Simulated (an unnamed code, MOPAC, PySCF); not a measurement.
Constitutional and geometric isomers with formula C3H6S. All species are isolated molecules in the gas phase. One relaxed conformer stands for each flexible species; it need not be the lowest. Strings in code marks are SMILES.

Quantity: vertical ionisation energy (energy after one electron is removed minus that of the parent at the parent's geometry), in eV. The restricted reference of `CC(C)=S` is unstable towards unrestricted orbitals.

Level 1: frozen-core MP2/cc-pVTZ // PBE0-D3(BJ)/def2-TZVP (unnamed code)
Level 2: PBE/6-31G* // PBE0-D3(BJ)/def2-TZVP (PySCF)
Level 3: minus the HOMO energy of B3LYP/6-31G* // PBE0-D3(BJ)/def2-TZVP (PySCF)
Level 4: minus the HOMO energy of PM3 // PBE0-D3(BJ)/def2-TZVP (MOPAC)

| species | level 1 | level 2 | level 3 | level 4 |
|---|---|---|---|---|
| `C=CCS` (C–C–C–S torsion -119°, C–C–S–H torsion 57°) | (withheld) | 8.71 | 6.45 | 9.30 |
| `C/C=C/S` (C–C–S–H torsion 0°) | 8.60 | 8.08 | 5.80 | 8.89 |
| `SC1CC1` (H–S–C–C torsion 37°) | (withheld) | 8.47 | (withheld) | 9.23 |
| `C1CSC1` | 8.72 | 8.38 | 5.88 | (withheld) |
| `CC(C)=S` | 8.69 | 8.35 | 5.85 | (withheld) |

Complete the blanks.


- `C=CCS` (C–C–C–S torsion -119°, C–C–S–H torsion 57°), level 1: 9.32
- `SC1CC1` (H–S–C–C torsion 37°), level 1: 8.94
- `SC1CC1` (H–S–C–C torsion 37°), level 3: 6.09
- `C1CSC1`, level 4: 8.97
- `CC(C)=S`, level 4: 9.02
